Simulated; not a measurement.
Results of a calculation; reference values are marked as such.
Tb II, 64 electrons, occupied as [Xe] 4f9 6s1.

Level of theory: Dirac Kohn-Sham, LDA (Slater exchange, Perdew-Wang correlation), spin-unpolarised, spherical densities, finite nucleus; open shells fill j = l - 1/2 first; Fermi nuclear charge, rms radius 5.06 fm (a radial shooting solver on a logarithmic mesh with Libxc functionals).

Energy parts (eV):
part                      energy
total                 -318646.24
kinetic                348346.96
electron-nucleus      -784185.31
Hartree                123975.25
exchange-correlation    -6783.15

Orbitals (lengths in bohr, moments of r in powers of bohr):
| orbital | occ. | eigenvalue (eV) | <1/r> | <r^2> | <r> |
|---|---|---|---|---|---|
| 1s1/2 | 2 | -51753.33 | 73.03 | 0.0006326 | 0.02152 |
| 2s1/2 | 2 | -8581.123 | 17.46 | 0.009842 | 0.09102 |
| 2p1/2 | 2 | -8158.961 | 17.45 | 0.007129 | 0.07592 |
| 2p3/2 | 4 | -7413.261 | 15.35 | 0.008359 | 0.08287 |
| 3s1/2 | 2 | -1907.357 | 6.369 | 0.06553 | 0.2392 |
| 3p1/2 | 2 | -1723.168 | 6.289 | 0.06089 | 0.2288 |
| 3p3/2 | 4 | -1569.298 | 5.755 | 0.06792 | 0.2420 |
| 3d3/2 | 4 | -1250.475 | 5.638 | 0.05399 | 0.2142 |
| 3d5/2 | 6 | -1216.869 | 5.506 | 0.05595 | 0.2183 |
| 4s1/2 | 2 | -382.1848 | 2.665 | 0.3317 | 0.5418 |
| 4p1/2 | 2 | -310.0188 | 2.559 | 0.3483 | 0.5529 |
| 4p3/2 | 4 | -275.5949 | 2.375 | 0.3876 | 0.5835 |
| 4d3/2 | 4 | -156.4720 | 2.154 | 0.4440 | 0.6181 |
| 4d5/2 | 6 | -150.2569 | 2.108 | 0.4597 | 0.6290 |
| 5s1/2 | 2 | -53.9800 | 1.006 | 1.984 | 1.327 |
| 5p1/2 | 2 | -34.5210 | 0.8807 | 2.560 | 1.499 |
| 5p3/2 | 4 | -30.0890 | 0.8142 | 2.937 | 1.605 |
| 4f5/2 | 6 | -9.9654 | 1.519 | 1.101 | 0.8943 |
| 4f7/2 | 3 | -9.1801 | 1.495 | 1.162 | 0.9144 |
| 6s1/2 | 1 | -8.9970 | 0.3386 | 15.54 | 3.718 |

The highest occupied level is 6s1/2 at -8.997 eV. The electron density at the nucleus is 6.839e+05 e/bohr^3. For comparison, the ionisation energy in NIST's Atomic Spectra Database is 11.51 eV (semi-empirical). In exact Kohn-Sham theory the highest level is minus the ionisation energy, but local and semilocal functionals leave it too shallow, through self-interaction and a potential that decays too fast; potentials with the right tail come closer.

Beside tabulated values, note that spin-unpolarised runs miss the spin-polarisation part of the exchange energy of open shells.

The calculation behind this took 0.19 s of wall time on one thread (processor not recorded).
